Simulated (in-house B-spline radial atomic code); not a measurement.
## Ionising Bk5+ with different functionals

Computed with a radial B-spline atomic code at the basis-set limit: scalar-relativistic (spin-free X2C) Hamiltonian, Fermi nucleus of rms radius 5.81532 fm, spin-polarised at highest spin, spherical fractional occupations for the functionals, and exact exchange of hybrids averaged over the configuration. The ionisation energy is the difference of two self-consistent energies, [Rn] 5f6 → [Rn] 5f5, without Breit or QED terms; ε is the level of the shell that loses the electron (its least bound occupied spin orbital). There is no spin-orbit coupling in this Hamiltonian.

```
   method                    rung  ΔSCF (eV)  -ε(5f) (eV)
     PBE0           global hybrid      74.86        68.71
    B3LYP           global hybrid      74.74        68.03
    TPSSh           global hybrid      74.90        67.10
BHandHLYP           global hybrid      74.40        71.03
  r2SCAN0           global hybrid          ?            ?
    B97-1           global hybrid      74.78        68.17
    HSE06  range-separated hybrid      74.84        68.27
    wB97X  range-separated hybrid          ?            ?
CAM-B3LYP  range-separated hybrid      74.64        69.95
  LC-wPBE  range-separated hybrid      74.78        71.25
```

(1) What does r2SCAN0 give?

(2) What does wB97X give?

(3) Among the functionals, which spreads more, the ΔSCF values or the orbital energies?

(4) How do they compare with the NIST value?

Results:

(1) ΔSCF 75.16 eV, and -ε(5f) = 69.04 eV.

(2) ΔSCF 74.66 eV, and -ε(5f) = 71.08 eV.

(3) The orbital energies: ΔSCF values span about 0.75 eV and the orbital energies 4.15 eV; here energy differences depend much less on the functional than eigenvalues do.

(4) NIST lists 70 eV ± 2 (tabulated theory, ground level to ground level). Errors run from +4.30 to +5.06 eV. The correlated functionals all miss on the same side by more than they spread, so the cause is common to them (spin-orbit coupling, Breit-QED terms, multiplet and fine-structure energies, or a listed next ion that isn't the cheapest removal here) and closeness doesn't rank the functionals.

Time and hardware: 10 timed runs behind this took 1.2 to 7.9 s of wall time each (median 1.6 s), on one thread (processor not recorded).
